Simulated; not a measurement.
**Β-hydrogen elimination**

Start structure (C2H6F2Si, singlet), relaxed at PBE0-D4/def2-TZVP:

```tsv
atom	x (Å)	y (Å)	z (Å)
Si1	-0.9673	0.8761	-0.5945
C2	0.6735	0.1490	-0.1601
C3	0.5743	-1.0351	0.8015
H4	0.0876	-0.7531	1.7390
F5	-0.7811	2.0753	-1.6236
F6	-1.8663	-0.2196	-1.3198
H7	-1.7394	1.3854	0.5595
H8	1.2888	0.9473	0.2706
H9	1.1698	-0.1467	-1.0911
H10	1.5630	-1.4249	1.0524
H11	-0.0031	-1.8535	0.3660
```

The step: C₂H₆F₂Si (CC[SiH](F)F) → SiH₂F₂ ([F][SiH2][F]) + C₂H₄ (C=C); bonds formed: Si1–H4; bonds broken: Si1–C2, C3–H4. Basis: def2-TZVPP and def2-QZVPP; cores frozen in the correlated methods. Extrapolation: Hartree–Fock as exp(−7.88 √X), correlation as X^−2.97. Energies below are by CCSD(T) at an estimated basis limit (MP2 extrapolated from triple and quadruple zeta, plus CCSD(T) − MP2 in triple zeta).

Q: What are the electronic barrier and the energy of the step, from the start structure to the end structure? (Judge from chemistry; the value comes from the calculation.)

A: The calculation gives: Barrier 350.2 kJ/mol; step energy 140.7 kJ/mol (uphill); reverse barrier, their difference, 209.5 kJ/mol. Barrier and step energy count from the start structure, the reverse barrier from the end structure.

The saddle point: One imaginary mode of 911i cm⁻¹.
```
  pair  start (Å)  saddle (Å)  end (Å)
Si1–H4       3.04        1.58     1.47
Si1–C2       1.85        2.06     3.44
 C3–H4       1.09        1.66     3.04
```

Zero-point energy (harmonic, PBE0-D4): ZPE is 211.1 kJ/mol at the start and 200.8 kJ/mol at the saddle, so the barrier goes from 350.2 to 340.0 kJ/mol.

No T1 diagnostic of these runs exceeds 0.016.

Labels in which every atom is bracketed show which atoms are joined, not bond orders.

For scale, one of the runs: CCSD(T)/def2-TZVPP, 250 basis functions, launched by `dft run in.yaml --threads 8 --pin off --events-out ev --progress --plain --max-ram 19148MiB`. Hardware: 8 CPU threads of an Arm Neoverse V1, shared host. Wall time 100 s; peak host memory 5.6 GiB.
